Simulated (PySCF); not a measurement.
A PySCF script (with the pyscf-properties extension) for the NMR shieldings of SMILES C([Si](C#N)([SiH3])[GeH3])#N, C2H6GeN2Si2, on a GFN2-xTB geometry:

```python
import basis_set_exchange as bse
import numpy as np
from pyscf import gto, dft
from pyscf.prop import nmr

atoms = """
N    -0.687540    3.193377   -0.041891
C    -0.441289    2.084168    0.107213
Si   -0.016119    0.267045    0.269361
Si    2.209934   -0.152255   -0.303322
Ge   -1.760071   -0.911943   -0.802116
C    -0.307103    0.070655    2.109574
N    -0.467744   -0.100730    3.231207
H     3.122605    0.679890    0.475380
H     2.387037    0.124594   -1.730134
H     2.498685   -1.565579   -0.052553
H    -1.750159   -0.715474   -2.288347
H    -3.152102   -0.578278   -0.373397
H    -1.640523   -2.394985   -0.618702
"""
names = dict.fromkeys(["N", "C", "Si", "Ge", "H"], "pcSseg-1")
basis = {el: gto.basis.parse(bse.get_basis(n, elements=[el], fmt="nwchem")) for el, n in names.items()}
mol = gto.M(atom=atoms, basis=basis, charge=0, verbose=0)
mf = dft.RKS(mol, xc="PBE0")
mf.grids.level = 2
mf.grids.alignment = dft.numint.BLKSIZE   # the property module wants whole blocks of grid points
mf.conv_tol = 1e-9
mf.kernel()

calc = nmr.RKS(mf)   # GIAO
C = mf.mo_coeff
Co = C[:, mf.mo_occ > 0]
resp = mf.gen_response(singlet=True, hermi=2)
def vind(x):   # induced exchange potential for any number of trial vectors
    d = np.einsum("pi,xij,qj->xpq", C, 2 * x.reshape(-1, C.shape[1], Co.shape[1]), Co, optimize=True)
    return np.einsum("xpq,pi,qj->xij", resp(d - d.transpose(0, 2, 1)), C, Co, optimize=True).ravel()
mo1, _ = nmr.rhf.solve_mo1(calc, with_cphf=vind)
sigma = calc.kernel(mo1)
for i, s in enumerate(sigma):   # ppm
    print("%2d %-2s %9.2f" % (i, mol.atom_pure_symbol(i), np.trace(s) / 3))
```

Question: What are the results?

Answer: 
```
 0 N    -108.34
 1 C      67.04
 2 Si    440.10
 3 Si    453.95
 4 Ge   1667.95
 5 C      67.05
 6 N    -108.36
 7 H      27.61
 8 H      27.92
 9 H      27.93
10 H      28.24
11 H      27.87
12 H      28.24
```

These numbers come from an equivalent density-fitted implementation of the same equations, which agrees with the script to about 0.01 ppm for H and up to a few tenths of a ppm for heavy atoms, so last digits may differ.

Relativistic effects, spin–orbit coupling among them, are left out; they matter for Ge and for the light atoms bonded to it.

Size and cost of the density-fitted run: 187 basis functions, 39 s wall time on 1 thread of an Arm Neoverse V2, shared host; peak memory 0.8 GiB.
